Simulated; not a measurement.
Reaction (ligand exchange at the Si–N bond): `F/C=N/[SiH2]F` + NH₃ → `N[SiH2]F` + `N=CF`

Computed with an electronic-structure code on PBE0-D4/def2-TZVP structures; ΔE is electronic, products minus reactants. CCSD(T)/CBS adds triple-zeta CCSD(T) − MP2 to the extrapolated MP2 energy (def2 sets, frozen cores). This one scheme is used for every species. Functionals use def2-TZVPP. Each species was taken in one conformer, which may not be the lowest.

Question: Is it downhill or uphill in electronic energy at CCSD(T)/CBS, and by how much? (An estimate is asked.)

Answer: Computed: Downhill: ΔE = -0.06 eV.

Question: What do these levels give: B97M-V, CAM-B3LYP-D4, B2PLYP, PBE-QIDH, CCSD(T)/def2-SVP, MP2/CBS(def2)? (Best estimate.)

Answer: Computed: B97M-V -0.03, CAM-B3LYP-D4 -0.05, B2PLYP -0.04, PBE-QIDH -0.05, CCSD(T)/def2-SVP -0.10, MP2/CBS(def2) -0.03 eV.

Largest T1 diagnostic among the species: 0.013.

At CCSD(T), def2-SVP lies −0.04 eV from the extrapolated value and def2-TZVPP −0.00 eV. Leaving LDA and LC-ωPBE aside and taking each functional with its dispersion term where it has one, the values, not all of them listed here, spread over 0.05 eV, from ωB97M-V to BLYP-D4.

Wall-clock times of runs on species here (4 to 8 atoms): CCSD(T)/def2-SVP single point (4 runs), 0.4 to 4.6 s each; PBE0-D4/def2-TZVP vibrational analysis (4 runs), 7.5 s to 2.3 min each. They ran on 2 threads of various AMD EPYC and Arm Neoverse processors (where recorded). Some hosts were shared with other jobs. The program was a development build.
